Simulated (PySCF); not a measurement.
CHO (SMILES [CH]=O), doublet, at a GFN2-xTB geometry; MP2/cc-pVDZ run with PySCF.

Starting point, a job that works:

Input for PySCF:
```python
from pyscf import gto, scf, mp

mol = gto.Mole()
mol.atom = '''
    C     0.050778    0.585589    0.011343
    O     0.065822   -0.594113   -0.013409
    H    -0.831242    1.239366    0.039217
'''
mol.basis = 'cc-pvdz'
mol.charge = 0
mol.spin = 1
mol.verbose = 5
mol.build()

mf = scf.UHF(mol)
mf.kernel()

pt = mp.MP2(mf)
pt.kernel()
print('E(MP2) = %.10f' % pt.e_tot)
mf.analyze()
```

It converges to -113.55755 Eh.

Edit:
```diff
 mol.charge = 0
-mol.spin = 1
+mol.spin = 2
 mol.build()
```

Problem. Predict the outcome of the edited job.

Solution. spin was given the multiplicity 2S+1, but PySCF reads 2S. The program stops before any SCF cycle: `RuntimeError: Electron number 15 and spin 2 are not consistent`.

Edit:
```diff
 mf = scf.UHF(mol)
+mf.max_cycle = 4
 mf.kernel()
```

Problem. Predict the outcome of the edited job.

Solution. max_cycle is too small for the SCF. The run doesn't converge: `SCF not converged.`.

Edit:
```diff
 mol.atom = '''
-    C     0.050778    0.585589    0.011343
-    O     0.065822   -0.594113   -0.013409
-    H    -0.831242    1.239366    0.039217
+C     0.05077793    0.58558918    0.01134278
+O     0.05529107    0.23167865    0.00391717
+H    -0.83124157    1.23936563    0.03921745
 '''
```

Problem. What does the program do after this edit?

Solution. Atom 2 was placed far too close to atom 1. The run ends without an error, but with the wrong result: -98.57044 Eh against -113.55755 Eh for the correct input (14.99 Eh). Signs: nuclear repulsion 77.79 Eh in place of 26.49 Eh; <S^2> 0.78 in place of 0.76; MP2 correlation energy -0.1995 Eh in place of -0.2991 Eh.

Edit:
```diff
 mol.atom = '''
-    C     0.050778    0.585589    0.011343
-    O     0.065822   -0.594113   -0.013409
-    H    -0.831242    1.239366    0.039217
+C     0.09595638    1.10660317    0.02143475
+O     0.12438506   -1.12271008   -0.02533985
+H    -1.57081891    2.34206161    0.07411024
 '''
```

Problem. Predict the outcome of the edited job.

Solution. Coordinates in bohr were typed where the program reads ångström. The run doesn't converge: `SCF not converged.`.
